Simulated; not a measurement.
Problem. The mean radii <r> (bohr) of the occupied orbitals of an atom or ion are listed with their occupations. Method: Dirac Kohn-Sham, SOGGA, spin-unpolarised, spherical densities, finite nucleus; Fermi nuclear charge, rms radius of each element as measured or else 0.836 A^(1/3) + 0.57 fm; computed with a radial shooting solver on a logarithmic mesh with Libxc functionals.

orbital  occ.      <r>
1s1/2       2  0.01052
2s1/2       2  0.04320
2p1/2       2  0.03387
2p3/2       4  0.04655
3s1/2       2   0.1139
3p1/2       2   0.1056
3p3/2       4   0.1282
3d3/2       4   0.1095
3d5/2       6   0.1158
4s1/2       2   0.2447
4p1/2       2   0.2405
4p3/2       4   0.2823
4d3/2       4   0.2742
4d5/2       6   0.2856
4f5/2       6   0.2655
4f7/2       8   0.2709
5s1/2       2   0.4882
5p1/2       2   0.4980
5p3/2       4   0.5824
5d3/2       4   0.6225
5d5/2       6   0.6491
6s1/2       2    1.029
6p1/2       2    1.113
5f5/2       6   0.7936
6p3/2       4    1.365
5f7/2       8   0.8145
7s1/2       2    2.779
6d3/2     2.4    1.981
6d5/2     3.6    2.176

Name the element and its charge. Open shells, if any, are shared by 2j + 1.

Solution. Z = 108, hassium, charge 0: Hs in [Rn] 5f14 6d6 7s2. The 1s radius gives Z: for a bare nucleus <r> = (2 gamma + 1)/(2Z) with gamma = sqrt(1 - (Z/c)^2), 0.01033 bohr for Z = 108, and screening makes it slightly larger (0.01052 here). The occupations add up to 108, and the charge is Z minus that.

Run time: the run behind this took 0.23 s of wall time on one thread of Arm Neoverse V2. The host was shared, so the time is rough.
